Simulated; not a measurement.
Fm XII, configuration [Xe] 4f14 5d10 5f6 6s1 6p4 (not the ground configuration).

Method: scalar-relativistic Kohn-Sham, PBEsol, spin-polarised, spherical densities, finite nucleus; open shells are filled with parallel spins first (spin-orbit coupling, left out, can overturn this in heavy ions); Fermi nuclear charge, rms radius 5.89 fm (estimated from 0.836 A^(1/3) + 0.57 fm); computed with a radial shooting solver on a logarithmic mesh with Libxc functionals.

Energy parts (hartree):
part                       energy
total                 -34649.6931
kinetic                42336.8638
electron-nucleus      -88544.2279
Hartree                12092.6185
exchange-correlation    -534.9476

Orbitals (lengths in bohr, moments of r in powers of bohr; <r^-3> diverges for s and p1/2):
1s up: occ. 1; eigenvalue (hartree) -5244.656; <1/r> 143.7; <r^4> 1.240e-07
1s down: occ. 1; eigenvalue (hartree) -5244.645; <1/r> 143.7; <r^4> 1.240e-07
2s up: occ. 1; eigenvalue (hartree) -1019.429; <1/r> 33.93; <r^4> 0.00001625
2s down: occ. 1; eigenvalue (hartree) -1019.421; <1/r> 33.93; <r^4> 0.00001625
2p up: occ. 3; eigenvalue (hartree) -821.1004; <r^-3> 68300; <1/r> 26.91; <r^4> 0.00001625
2p down: occ. 3; eigenvalue (hartree) -821.0912; <r^-3> 68300; <1/r> 26.91; <r^4> 0.00001625
3s up: occ. 1; eigenvalue (hartree) -269.5577; <1/r> 12.39; <r^4> 0.0005714
3s down: occ. 1; eigenvalue (hartree) -269.5078; <1/r> 12.40; <r^4> 0.0005712
3p up: occ. 3; eigenvalue (hartree) -215.5336; <r^-3> 17120; <1/r> 10.45; <r^4> 0.0007311
3p down: occ. 3; eigenvalue (hartree) -215.4807; <r^-3> 17130; <1/r> 10.45; <r^4> 0.0007310
3d up: occ. 5; eigenvalue (hartree) -174.4994; <r^-3> 1750; <1/r> 9.592; <r^4> 0.0005720
3d down: occ. 5; eigenvalue (hartree) -174.4559; <r^-3> 1750; <1/r> 9.593; <r^4> 0.0005718
4s up: occ. 1; eigenvalue (hartree) -77.21012; <1/r> 5.438; <r^4> 0.01106
4s down: occ. 1; eigenvalue (hartree) -77.17204; <1/r> 5.437; <r^4> 0.01105
4p up: occ. 3; eigenvalue (hartree) -59.60942; <r^-3> 4712; <1/r> 4.668; <r^4> 0.01609
4p down: occ. 3; eigenvalue (hartree) -59.57422; <r^-3> 4711; <1/r> 4.668; <r^4> 0.01607
4d up: occ. 5; eigenvalue (hartree) -43.97973; <r^-3> 446.2; <1/r> 4.211; <r^4> 0.01973
4d down: occ. 5; eigenvalue (hartree) -43.94052; <r^-3> 446.2; <1/r> 4.211; <r^4> 0.01968
4f up: occ. 7; eigenvalue (hartree) -28.18871; <r^-3> 103.1; <1/r> 3.874; <r^4> 0.01993
4f down: occ. 7; eigenvalue (hartree) -28.13505; <r^-3> 103.1; <1/r> 3.875; <r^4> 0.01983
5s up: occ. 1; eigenvalue (hartree) -23.29757; <1/r> 2.528; <r^4> 0.1760
5s down: occ. 1; eigenvalue (hartree) -23.14555; <1/r> 2.536; <r^4> 0.1741
5p up: occ. 3; eigenvalue (hartree) -17.59796; <r^-3> 1241; <1/r> 2.157; <r^4> 0.2915
5p down: occ. 3; eigenvalue (hartree) -17.41265; <r^-3> 1254; <1/r> 2.166; <r^4> 0.2872
5d up: occ. 5; eigenvalue (hartree) -12.15039; <r^-3> 102.0; <1/r> 1.839; <r^4> 0.5110
5d down: occ. 5; eigenvalue (hartree) -11.93293; <r^-3> 103.5; <1/r> 1.851; <r^4> 0.5012
6s up: occ. 1; eigenvalue (hartree) -8.61687; <1/r> 1.201; <r^4> 2.648
6s down: occ. 0; eigenvalue (hartree) -8.33805; <1/r> 1.197; <r^4> 2.710
5f up: occ. 6; eigenvalue (hartree) -6.97311; <r^-3> 16.31; <1/r> 1.444; <r^4> 1.302
6p up: occ. 3; eigenvalue (hartree) -6.87035; <r^-3> 315.3; <1/r> 1.022; <r^4> 4.667
5f down: occ. 0; eigenvalue (hartree) -6.72050; <r^-3> 16.64; <1/r> 1.454; <r^4> 1.300
6p down: occ. 1; eigenvalue (hartree) -6.61807; <r^-3> 304.6; <1/r> 1.008; <r^4> 4.913

The highest occupied level is 6p down at -180.09 eV. The configuration is held as typed, so some empty levels lie below it. The electron density at the nucleus is 1.366e+07 e/bohr^3 (large components only). The spin density at the nucleus is 4314 e/bohr^3 (1s 3, 2s -0, 3s -36, 4s 35, 5s -126, 6s 4439). The density falls to 0.001 e/bohr^3 at r = 2.55 bohr. Summed over all electrons, <r^2> = 27.46 bohr^2, which gives a Langevin (diamagnetic) susceptibility term of -21.7 x 10^-6 cm^3/mol.

Cost: the run behind this took 0.45 s of wall time on one thread (processor not recorded).
